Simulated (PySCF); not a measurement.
Caution: the highest occupied level lies above zero, a sign of self-interaction error and of too few diffuse functions.

Cartesian coordinates (Å):
```xyz
4

N     -2.1178    -0.3416     0.5018
C     -1.0306     0.0690     0.5645
Al     0.7517     0.8585     0.6830
Cl     2.3967    -0.5860     0.5005
```
Charge -1, spin multiplicity 3.

**Question.** What highest occupied spin orbital and total energy does PBE0-D3(BJ)/def2-TZVPD in PySCF give?

**Answer.** 
| Quantity | Value |
|---|---|
| highest occupied spin orbital | 0.49 eV |
| total energy | -795.2394 Ha |
